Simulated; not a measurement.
Reactions of GeH8Si2 (`[SiH3][SiH2][GeH3]`).

Computed with an electronic-structure code on PBE0-D4/def2-TZVP structures; ΔE is electronic, products minus reactants. CBS: MP2 limit from def2 TZ/QZ plus the TZ coupled-cluster correction, frozen cores. This one scheme is used for every species. DFT in def2-TZVPP. No spin–orbit coupling; open shells (•) take unrestricted orbitals. For Ge outer-core shells are correlated without core-valence functions, which leaves a few kJ/mol of doubt a bond. Scalar relativity is left out up to krypton. Each species was taken in one conformer, which may not be the lowest.

| reaction | CCSD(T)/CBS(def2) (kJ/mol) |
| --- | --- |
| `[SiH3][SiH2][GeH3]` + `[SiH3][SiH2][SiH2][SiH2][SiH2][SiH3]` → `[SiH3][SiH2][SiH2][SiH2][GeH3]` + `[SiH3][SiH2][SiH2][SiH3]` | ? |
| `[SiH3][SiH2][GeH3]` + `B[Si](O)(F)Cl` → `B[Si](F)(Cl)O[SiH3]` + `[SiH3][GeH3]` | -95 |
| `[SiH3][SiH2][GeH3]` + `O[SiH2]S` → `[SiH3][SiH2]O[SiH2]S` + GeH₄ | -72 |
| `[SiH3][SiH2][GeH3]` + CH₃OH → `C[O][GeH3]` + disilane | ? |
| `[SiH3][SiH2][GeH3]` + `BO` → `BO[SiH2][GeH3]` + SiH₄ | -68 |
| `[SiH3][SiH2][GeH3]` + H₂O → `O[SiH2][GeH3]` + SiH₄ | -67 |
| `[SiH3][SiH2][GeH3]` → `[GeH3]`• + `[SiH2][SiH3]`• | 320 |
| `[SiH3][SiH2][GeH3]` + `O=C(O)O` → `O=C(O)O[SiH2][SiH3]` + GeH₄ | -55 |
| `[SiH3][SiH2][GeH3]` → `[SiH3][GeH2][SiH3]` | -15 |
| `[SiH3][SiH2][GeH3]` + `NC(=S)[SiH2]O` → `O[SiH]([SiH3])[GeH3]` + `NC([SiH3])=S` | ? |

Q: Fill in the missing values. (An estimate is asked.)

A: the program gave: `[SiH3][SiH2][GeH3]` + `[SiH3][SiH2][SiH2][SiH2][SiH2][SiH3]` → `[SiH3][SiH2][SiH2][SiH2][GeH3]` + `[SiH3][SiH2][SiH2][SiH3]`: +0.6 kJ/mol; `[SiH3][SiH2][GeH3]` + CH₃OH → `C[O][GeH3]` + disilane: +3.2 kJ/mol; `[SiH3][SiH2][GeH3]` + `NC(=S)[SiH2]O` → `O[SiH]([SiH3])[GeH3]` + `NC([SiH3])=S`: +32.8 kJ/mol.

Largest T1 diagnostic: 0.018, for `NC([SiH3])=S`.

Wall times of runs on species here (3 to 20 atoms): PBE0-D4/def2-TZVPP single point (26 runs), 0.2 to 7 s each on 2 to 4 threads, plus one NVIDIA H100 GPU for 3 of the runs; PBE0-D4/def2-TZVP vibrational analysis (18 runs), 0.8 s to 3.4 min each on 2 to 4 threads. They ran on various AMD EPYC, Arm Neoverse and Intel Xeon processors (where recorded). Some hosts and some GPUs were shared, so the times are rough. The program was a development build.
